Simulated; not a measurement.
Isolated molecules relaxed with PBE0-D4/def2-TZVP; ΔE leaves out vibrations. CCSD(T)/CBS adds triple-zeta CCSD(T) − MP2 to the extrapolated MP2 energy (def2 sets, frozen cores). This one scheme is used for every species. DFT in def2-TZVPP. Each species was taken in one conformer, which may not be the lowest.

Reaction (formal exchange of groups at the Si–O bond): `CO[SiH](O)[SiH2]O` + SiH₄ → `O[SiH2][SiH](O)[SiH3]` + CH₃OH

| level | ΔE (eV) |
| --- | --- |
| ωB97M-V | 1.15 |
| PBE | 0.87 |
| PBE0 | 0.94 |
| MP2/CBS(def2) | 1.18 |

(1) What does CCSD(T)/CBS give? (Estimate.)

Largest T1 diagnostic among the species: 0.013.

## Answers

(1) The program gave: +1.12 eV. The listed levels differ from it by 0.03, -0.25, -0.18, 0.06 eV.

In def2-TZVPP, CCSD(T) changes the Hartree–Fock value by −0.22 eV (the triples alone add −0.03 eV) and MP2 changes it by −0.15 eV. From PBE to PBE0 (25 % exact exchange), in def2-TZVPP and without D4, ΔE moves by +0.07 eV.

CCSD(T)/CBS has its own doubt, a few kJ/mol and more with outer-core shells, so smaller differences from it don't rank the levels.

Wall times of runs on species here: PBE0-D4/def2-TZVP relaxation (4 runs), 2 s to 2.3 min each. They ran on 2 to 4 threads of AMD EPYC 7R13 or Arm Neoverse V1 (where recorded), plus one NVIDIA H100 GPU for one of the runs. Some shared hosts and GPUs; development build.
